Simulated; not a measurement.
The numbers below are computed, except where a source is named.
Task: The mean radii <r> (bohr) of the occupied orbitals of an atom or ion are listed with their occupations. Code: a radial shooting solver on a logarithmic mesh with Libxc functionals. Model: Dirac Kohn-Sham, PBE, spin-unpolarised, spherical densities, point nucleus.

orbital  occ.      <r>
1s1/2       2  0.01177
2s1/2       2  0.04853
2p1/2       2  0.03875
2p3/2       4  0.05031
3s1/2       2   0.1271
3p1/2       2   0.1188
3p3/2       4   0.1395
3d3/2       4   0.1196
3d5/2       6   0.1255
4s1/2       2   0.2741
4p1/2       2   0.2712
4p3/2       4   0.3103
4d3/2       4   0.3037
4d5/2       6   0.3148
4f5/2       6   0.2971
4f7/2       8   0.3024
5s1/2       2   0.5558
5p1/2       2   0.5723
5p3/2       4   0.6542
5d3/2       4   0.7130
5d5/2       6   0.7407
6s1/2       2    1.219
6p1/2       2    1.354
6p3/2       4    1.623
5f5/2       6    1.029
5f7/2       6    1.064
6d3/2       1    2.441

Name the element and its charge. Open shells, if any, fill j = l - 1/2 first.

Result: Z = 101, mendelevium, charge +2: Md2+ in [Rn] 5f12 6d1. The 1s radius gives Z: for a bare nucleus <r> = (2 gamma + 1)/(2Z) with gamma = sqrt(1 - (Z/c)^2), 0.01164 bohr for Z = 101, and screening makes it slightly larger (0.01177 here). The occupations add up to 99, and the charge is Z minus that.

Timing: the run behind this needed 0.22 s on one thread (processor not recorded).
